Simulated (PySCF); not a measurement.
Telling isomers of C3H10O2Si2 apart by NMR

PySCF 2.14.0 with density-fitted response routines calculation with GIAO PBE0/pcSseg-1 shieldings and GFN2-xTB structure; no relativistic terms, rapidly exchanging positions averaged, isolated molecule, one conformer.

δ = σ(ref) − σ, references computed at the same level: $^{1}$H (σ = 31.72 ppm), $^{13}$C (σ = 186.93 ppm) vs TMS. Where no couplings were computed, multiplicities follow the n + 1 count of equivalent neighbours, and m marks all less simple cases (inequivalent or close neighbours, rings, F or P nearby). Shifts are as computed. Against solution values, carbons near 30 ppm lie about +3 ppm off and those near 130 ppm about +5 ppm. Of 1309 compounds with measured shifts, 239 miss one by over three times the rms of a fit or turn the order of signals round; such compounds aren't used in these exercises. OH and NH positions are gas-phase values without hydrogen bonding to other molecules.

(1) Tabulate the signals of `CO[SiH2][SiH]1COC1`, `CO[SiH2]O/C=C/[SiH3]`, `C[Si@@H]1C[C@H]1[SiH](O)O` and their relative energies.

(2) What is the quickest way to tell CO[SiH2]O/C=C/[SiH3] from C[Si@@H]1C[C@H]1[SiH](O)O?

(3) What is the quickest way to tell CO[SiH2][SiH]1COC1 from C[Si@@H]1C[C@H]1[SiH](O)O?

(4) What is the quickest way to tell CO[SiH2][SiH]1COC1 from CO[SiH2]O/C=C/[SiH3]?

Results:

(1) 
| SMILES | carbon types | δC | δH | E rel. (kcal/mol) |
| --- | --- | --- | --- | --- |
| CO[SiH2][SiH]1COC1 | 2×CH2 1×CH3 | 62.8, 56.1 | 5.72 (m, 1H), 5.55 (d, 2H), 4.69 (m, 2H), 4.19 (m, 2H), 3.66 (s, 3H) | 69.6 |
| CO[SiH2]O/C=C/[SiH3] | 2×CH 1×CH3 | 154.7, 101.2, 52.7 | 6.64 (d, 1H), 5.17 (m, 1H), 4.84 (s, 2H), 4.17 (d, 3H), 3.97 (s, 3H) | 31.5 |
| C[Si@@H]1C[C@H]1[SiH](O)O | 1×CH 1×CH2 1×CH3 | -0.6, -6.6, -7.5 | 4.69 (d, 1H), 3.07 (m, 1H), 1.73 (br s, 1H), 1.68 (br s, 1H), 0.47 (m, 1H), 0.26 (d, 3H), 0.06 (m, 1H), 0.04 (m, 1H) | 0.0 |

Energies are electronic energies at PBE0/pcSseg-1 on these geometries, without zero-point or thermal terms, each for the one conformer computed, which needn't be the lowest.

(2) Both give the same number of carbon signals, but DEPT or the intensities differ. The first has an alkene carbon bearing oxygen (CH) at 154.7 ppm, the second a three-membered-ring carbon (CH) at -0.6 ppm. In the proton spectra the most deshielded non-exchanging signals are 6.64 (d, 1H) and 4.69 (d, 1H).

(3) Count the carbon signals: 2 against 3. The first has an sp3 CH2 bonded to O and Si at 62.8 ppm, the second a three-membered-ring carbon (CH) at -0.6 ppm. In the proton spectra the most deshielded non-exchanging signals are 5.72 (m, 1H) and 4.69 (d, 1H).

(4) Count the carbon signals: 2 against 3. The first has an sp3 CH2 bonded to O and Si at 62.8 ppm, the second an alkene carbon bearing oxygen (CH) at 154.7 ppm. In the proton spectra the most deshielded non-exchanging signals are 5.72 (m, 1H) and 6.64 (d, 1H).

Cost: 3 timed runs behind this (PBE0/pcSseg-1 NMR shielding; inputs of 17 atoms) took 36 to 76 s of wall time each, on one thread of various Arm Neoverse and Intel Xeon processors. The hosts were shared with other jobs.
